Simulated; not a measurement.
Input and output for C2H4FNSi (`FC1=C([SiH3])N1`).

```yaml
crystal:
  periodic: [false, false, false]
  atoms:
    - {symbol: F, position_ang: [1.785421, -1.816397, 0.405427]}
    - {symbol: C, position_ang: [1.491304, -0.860430, 0.426117]}
    - {symbol: C, position_ang: [0.161224, -0.494165, 0.185192]}
    - {symbol: Si, position_ang: [-1.254889, 0.280984, -0.338590]}
    - {symbol: N, position_ang: [1.714988, 0.722159, 0.242292]}
    - {symbol: H, position_ang: [-2.254993, -0.519710, -0.681172]}
    - {symbol: H, position_ang: [-2.245035, 1.294804, 0.472754]}
    - {symbol: H, position_ang: [-1.296872, 1.246668, -1.794469]}
    - {symbol: H, position_ang: [2.149345, 0.919894, 1.051238]}
basis:
  gaussian: {orbitals: pcseg-2}
total_charge: -1
magnetization: {spin_polarized: true, initial_magnetization: 1}
hamiltonian: {xc: {name: r2SCAN50}}
```

```sh
$ dft run in.yaml --threads 2 --pin off --events-out ev --progress --plain --max-ram 4352MiB
```

It prints (some lines left out):

```
Functional definition: r2SCAN50
1212 factors; their error is unknown
mean field evaluation 1: about -14201.4071 eV, gradient 3.8e1 eV
mean field evaluation 2: about -14190.6269 eV, gradient 6.5e1 eV
mean field evaluation 4: about -14208.7787 eV, gradient 2.2e0 eV
mean field evaluation 8: about -14208.8098 eV, gradient 1.9e-1 eV
mean field evaluation 16: about -14208.9252 eV, gradient 1.2e-2 eV
mean field -14208.92521775 eV, -522.1683705969 hartree, gradient 4.7e-5 eV, S^2 0.766065; 2 other end points of the search recorded, 0 dependent functions left out
reference -14208.92522885 eV, -522.1683710047 hartree; 24, 23 occupied and 186, 187 virtual orbitals, 1212 factors
Total energy: -14208.92522885 eV, -522.1683710047 hartree
```

Run time 21 s (2 threads of an Arm Neoverse V1 on a shared host); peak host memory 0.63 GiB.
